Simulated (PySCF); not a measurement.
B(F)(Br)(Me) (CH3BBrF), SMILES CB(F)Br. Atoms are numbered in the order given.

```xyz
7

B     -0.0197    -0.8426     0.4150
F     -1.0776    -1.6132     0.2351
Br    -0.0588     0.8859    -0.4560
C      1.2089    -1.3201     1.2475
H      1.7029    -0.4973     1.7838
H      1.9568    -1.7340     0.5454
H      0.9398    -2.1216     1.9526
```

Geometry: B3LYP-D3(BJ)/def2-SVP.

All values below come from CAM-B3LYP/def2-TZVPD (PySCF).

Mulliken values depend strongly on the basis, most of all with diffuse functions as here. ESP charges are fitted to the potential on shells at 1.4 to 2.0 van der Waals radii. Atomic charges (e):

```tsv
atom	IAO	meta-Löwdin	Mulliken	ESP fit
B1	?	0.44	0.37	0.51
F2	?	-0.27	-0.25	-0.23
Br3	-0.08	-0.11	-0.22	-0.18
C4	-0.60	-0.48	-0.69	-0.58
H5	?	0.14	0.26	0.14
H6	?	0.15	0.27	0.16
H7	?	0.13	0.25	0.18
```

Task: Complete the blanks. (Estimate from the structure and the level; the computed values follow.)

Result: 
- B1, IAO: 0.47
- F2, IAO: -0.30
- H5, IAO: 0.17
- H6, IAO: 0.18
- H7, IAO: 0.16
